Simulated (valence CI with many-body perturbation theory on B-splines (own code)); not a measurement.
## Ladder of approximations for Lv LXXV

Calculated by valence CI with perturbative core correlation (CI+MBPT): six valence electrons over a frozen Dirac-Fock core [Kr], a basis of 7 s, 7 p, 8 d, 6 f, 4 g, 1 h functions for each j, with the one-electron correlation potential Σ1 (screened to all orders), the two-electron term Σ2, the three-electron term Σ3, Breit, model QED; selected single and double excitations, second order for the rest, scaled by the run's own slope (own B-spline code, finite nucleus).

The last digits are not significant, and no measured levels were compared; by estimate large intervals hold to a few tenths of a per cent, small ones and those within an open d or f shell to about a per cent. Among the levels kept, up to 480 cm⁻¹ of a level comes from second order outside the variational space, and about a tenth of that is noise between levels of different J, which matters for small intervals. The list stops below the first excitations out of the core. Only levels of the ground parity were solved; by the run's estimate the other parity begins above the list, which can be wrong where configurations are misplaced. The start configuration was taken from a lighter ion of the sequence.

Each rung adds one term. CI alone is the Dirac-Coulomb CI over the frozen core; QED comes last and gives the full result, which names the levels. Energies are above (4d3/2^4 4d5/2^2) J=4 on the same rung, in cm⁻¹.

Levels are named by their leading jj configuration (3d3/2^4 stands for four electrons in 3d with j = 3/2), which in mixed levels can hold well under half, so a name can repeat and another be missing. Letters in brackets count levels of one name in rising energy.

```
                    Level  CI alone     Σ1     Σ2     Σ3   Breit    QED     Full
    (4d3/2^4 4d5/2^2) J=2     45599     +4   +533  -1343   +2991     -2    47782
    (4d3/2^4 4d5/2^2) J=0    163191    +10  +3418  -2889   +6263    -23   169972
(4d3/2^3 4d5/2^3) J=3 [a]   1456810  +3000  +6779   +133  -18274  +2817  1451270
(4d3/2^3 4d5/2^3) J=4 [a]   1460590  +2999  +5496   +132  -20117  +2855  1451950
(4d3/2^3 4d5/2^3) J=1 [a]   1483790  +2999  +8223   -698  -16045  +2796  1481060
    (4d3/2^3 4d5/2^3) J=5   1516440  +3011  +3544   -753  -24506  +2816  1500550
    (4d3/2^3 4d5/2^3) J=6   1523670  +3019  +2496   -832  -27997  +2796  1503160
(4d3/2^3 4d5/2^3) J=2 [a]   1552210  +3005  +6027  -2440  -18763  +2813  1542850
(4d3/2^3 4d5/2^3) J=3 [b]   1564790  +3012  +5019  -1788  -20518  +2813  1553330
    (4d3/2^3 4d5/2^3) J=0   1607090  +3012  +4606  -2296  -18685  +2790  1596520
(4d3/2^3 4d5/2^3) J=1 [b]   1643940  +3017  +5232  -2843  -15100  +2794  1637040
(4d3/2^3 4d5/2^3) J=4 [b]   1653040  +3023  +4222  -3137  -20896  +2853  1639110
(4d3/2^3 4d5/2^3) J=3 [c]   1655190  +3018  +4222  -3069  -18456  +2810  1643720
(4d3/2^3 4d5/2^3) J=2 [b]   1658470  +3025  +5207  -3102  -17801  +2821  1648620
```

The middle columns are the shifts that each term adds.

How does the ionisation energy move along the ladder, and which term matters most?

CI alone 5788.6, + Σ1 5791.5, + Σ2 5796.7, + Σ3 5796.3, + Breit 5792.1, + QED 5792.0 eV. The largest step is Σ2, 5.1 eV.

Time and hardware: the run behind this took 13 min of wall time on one thread of Intel Xeon at 2.3 GHz. The host was shared with other jobs, which can slow a run.
